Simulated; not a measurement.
The boron ion B4+, configuration 1s1.

All-electron calculation, Dirac Kohn-Sham, exchange-only LDA, spin-unpolarised, spherical densities, finite nucleus; Fermi nuclear charge, rms radius 2.406 fm. Program: a radial shooting solver on a logarithmic mesh with Libxc functionals.

Energy parts (eV):
total: -326.845
kinetic: 327.060
electron-nucleus: -667.147
Hartree: 41.533
exchange: -28.292

Orbitals (lengths in bohr, moments of r in powers of bohr; <r^-3> diverges for s and p1/2; r(max) is where P^2 peaks; r(90%) holds 90 % of the orbital's charge):
orbital  occ.  eigenvalue (eV)  r(90%)  <r^-3>  r(max)
1s1/2       1        -294.7425   0.548       -  0.2028

The highest occupied level is 1s1/2 at -294.74 eV. For comparison, the ionisation energy in NIST's Atomic Spectra Database is 340.23 eV (theoretical). In exact Kohn-Sham theory the highest level is minus the ionisation energy, but local and semilocal functionals leave it too shallow, through self-interaction and a potential that decays too fast; potentials with the right tail come closer.

Beside tabulated values, note that spin-unpolarised runs miss the spin-polarisation part of the exchange energy of open shells.

The calculation behind this took 0.02 s on one thread (processor not recorded).
